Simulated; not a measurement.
Species: Am. Configuration: [Rn] 5f7 7s2 (the NIST ground configuration). Method: Dirac Kohn-Sham, PBEsol, spin-unpolarised, spherical densities, point nucleus; open shells fill j = l - 1/2 first; computed with a radial shooting solver on a logarithmic mesh with Libxc functionals.

Radial electron density D(r) = 4 pi r^2 rho(r):

| r (bohr) | D(r) (e/bohr) |
|---|---|
| 0.0031 | 94.95 |
| 0.00427 | 120.5 |
| 0.00588 | 141.4 |
| 0.008162 | 150.2 |
| 0.01124 | 143.8 |
| 0.01548 | 132.2 |
| 0.02132 | 136.9 |
| 0.02936 | 165.8 |
| 0.04075 | 185.4 |
| 0.05612 | 163.6 |
| 0.07729 | 152.5 |
| 0.1064 | 180.1 |
| 0.1466 | 151.9 |
| 0.2035 | 114.1 |
| 0.2802 | 132.6 |
| 0.3859 | 86.54 |
| 0.5314 | 46.45 |
| 0.7318 | 39.01 |
| 1.008 | 22.90 |
| 1.399 | 12.80 |
| 1.927 | 6.107 |
| 2.653 | 2.101 |
| 3.654 | 0.8850 |
| 5.032 | 0.3794 |
| 6.985 | 0.07869 |
| 9.619 | 0.006591 |
| 13.25 | 0.0001609 |

D(r) has 4 maxima, at r = 0.00829, 0.0401, 0.113, 0.276 bohr, and minima at 0.0172, 0.0708, 0.199 bohr, inside which lie 2.08, 10.86, 30.22 electrons.

Run time: the run behind this took 0.32 s (wall time) on one thread of Arm Neoverse N1. The host was shared with other jobs.
